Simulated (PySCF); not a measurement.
These 5 structures share the formula C7H5NS. Method used: PBE0-D3(BJ)/def2-SVP geometry optimisation, gas phase in PySCF 2.14.0. Energies are electronic, without zero-point or thermal terms, for one conformer each. No frequencies were run at this level. Point groups hold within 0.08 Å.

Question: Rank from lowest to highest electronic energy at this level (kcal/mol).
A. 1,2-benzisothiazole, `c1ccc2sncc2c1`
B. benzothiazole (`s1c2c(cccc2)nc1`)
C. `C1=CC2=C(C=N1)SC=C2`
D. `[N:1]#[C:2][S:3][c:4]1[cH:5][cH:6][cH:7][cH:8][cH:9]1` with C2–S3–C4–C5 -94°
E. `[S:1]=[C:2]=[N:3][c:4]1[cH:5][cH:6][cH:7][cH:8][cH:9]1` with C2–N3–C4–C5 180° (phenyl isothiocyanate)

Answer: B (0.0), C (6.5), A (8.2), E (9.3), D (30.0).

As drawn, the highest has a C≡N group, which the lowest lacks. Neighbours under 2.5 kcal/mol apart (c1cc2ccsc2cn1 and c1ccc2sncc2c1; c1ccc2sncc2c1 and S=C=Nc1ccccc1) can change places with a better method, another conformer or zero-point energy.

| SMILES | E (Eh) | E rel (kcal/mol) | dipole (D) | point group | A, B, C (MHz) |
| --- | --- | --- | --- | --- | --- |
| c1ccc2scnc2c1 | -721.84644 | 0.0 | 1.29 | Cs | 3182, 1341, 943.4 |
| c1cc2ccsc2cn1 | -721.83609 | 6.5 | 2.73 | Cs | 3231, 1318, 936.0 |
| c1ccc2sncc2c1 | -721.83335 | 8.2 | 2.75 | Cs | 3282, 1305, 933.5 |
| S=C=Nc1ccccc1 | -721.83157 | 9.3 | 3.11 | Cs | 5571, 602.0, 543.3 |
| N#CSc1ccccc1 | -721.79871 | 30.0 | 4.60 | near Cs | 3150, 857.1, 829.9 |

How do the relative energies change in single points at PBE0/pcSseg-1 (no added dispersion term) on the same geometries?

```csv
SMILES,PBE0-D3(BJ)/def2-SVP (kcal/mol),PBE0/pcSseg-1 (kcal/mol),shift
c1ccc2scnc2c1,0.0,0.0,0.0
c1cc2ccsc2cn1,6.5,6.6,+0.1
c1ccc2sncc2c1,8.2,7.4,-0.8
S=C=Nc1ccccc1,9.3,9.0,-0.3
N#CSc1ccccc1,30.0,25.8,-4.2
```

Each column counts from its own lowest isomer. The order is unchanged; the largest shift is 4.2 kcal/mol.

As an exercise, what shares would exp(−E/RT) give at 1000 K from these electronic energies alone (no entropy, no degeneracies)?

RT = 1.987 kcal/mol: c1ccc2scnc2c1 94.1 %, c1cc2ccsc2cn1 3.6 %, c1ccc2sncc2c1 1.5 %, S=C=Nc1ccccc1 0.9 %, N#CSc1ccccc1 under 0.1 %.

Wall-clock times with 14 atoms in the input: PBE0/pcSseg-1 NMR shielding (4 runs), 16 to 24 s each; PBE0-D3(BJ)/def2-SVP geometry optimisation (5 runs), 34 s to 1.7 min each. They ran on one thread of Arm Neoverse V1 (where recorded). The times give a sense of scale, and aren't a controlled comparison. Some hosts were shared with other jobs.
